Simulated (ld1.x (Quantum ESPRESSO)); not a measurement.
# Ni: TM pseudisation with LDA (PZ), scalar-relativistic reference atom.

Ni (Z = 28), norm-conserving Troullier–Martins (Kleinman–Bylander form), made with ld1.x (Quantum ESPRESSO) 7.5 (LDA (PZ), scalar-relativistic). Core [Ne], reference 3s2 3p6 3d8.5 4s1.5 4p0. Waves: 3s (bound): rc 0.70 bohr; 3p (bound): rc 1.10 bohr; 3d (bound): rc 1.40 bohr. Local part: all-electron potential smoothed inside 1.15 bohr (lloc = -2). Core correction: a·sin(br)/r model core, default radius (core density twice the valence density).

Occupied shells without a wave of their own: 4s. They enter only through the test configuration that unscreens the potential, and ld1.x also counts them in the model core charge.

Estimate the cutoffs (Ry, on a coarse ladder) from which the occupation-weighted sum of valence levels, in a spherical-Bessel basis at the reference potential, stays within 10 and 1 mRy of its value at 400 Ry.

260 Ry and over 300 Ry.

What does a ghost test show?

No extra level below or beside the all-electron valence levels (s, p, d tested).

Which valence shell sets the plane-wave cutoff?

3s: its level needs 300 Ry to come within 1 mRy, against 140 Ry for 3d.

Tests: 3s2 3p6 3d8 4s2 4p0; 3s2 3p6 3d8 4s1 4p0; 3s2 3p6 3d8 4s0 4p0; 3s2 3p6 3d7 4s2 4p1; 3s2 3p6 3d7 4s2 4p0; 3s2 3p6 3d9 4s1 4p0; 3s2 3p6 3d8 4s1.5 4p0. Which has the largest error in its energy relative to the reference configuration, and how large is it?

3s2 3p6 3d8 4s0 4p0, with -1428 meV (all-electron minus pseudo) on +28.46 eV.

ld1.x takes every shell without a wave as core, so the model core holds the 4s electrons as well and exchange and correlation see them twice. This cancels in the reference configuration, but the file is broken for other ones, and its errors say nothing about a proper core correction.

The run behind this took 4.6 s of wall time on one thread (processor not recorded).
